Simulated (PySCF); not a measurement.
Computed with PySCF 2.14.0 with TPSSh-D3(BJ)/def2-TZVP // r2SCAN-D4/def2-SVP. Isolated molecules, 0 K electronic values unless said otherwise. One relaxed conformer stands for a flexible species; it need not be the lowest. 

Reference species: [W(Cl)4(NH2)2] (neutral, multiplicity 1).

```json
{
  "HOMO–LUMO gap": "2.81 eV",
  "coordination_number": "6",
  "mean_distance_from_the_central_atom_to_its_bonded_neighbours": "2.217 Å"
}
```

After one change: the HOMO–LUMO gap increases by 0.10 eV; the coordination number hardly moves; the mean distance from the central atom to its bonded neighbours rises by 0.096 Å.

Task: What was changed between the two runs? The new species is one of these.
A. [W(Cl)3(NH2)3]
B. [W(Cl)2(NH2)4]
C. [W(Cl)6]

Result: C, [W(Cl)6]
